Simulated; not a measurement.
Species: CH5NSi2 (charge 0, multiplicity 1), formula CH5NSi2.

Q: How many basis functions does frozen-core CCSD(T)/cc-pVTZ // B3LYP-D3(BJ)/def2-TZVP use, how many core orbitals are frozen, and how many electrons are correlated?

A: 198 basis functions and 12 frozen orbitals, which leaves 22 correlated electrons. Core time for the CCSD(T) step is of the order of tens of seconds.
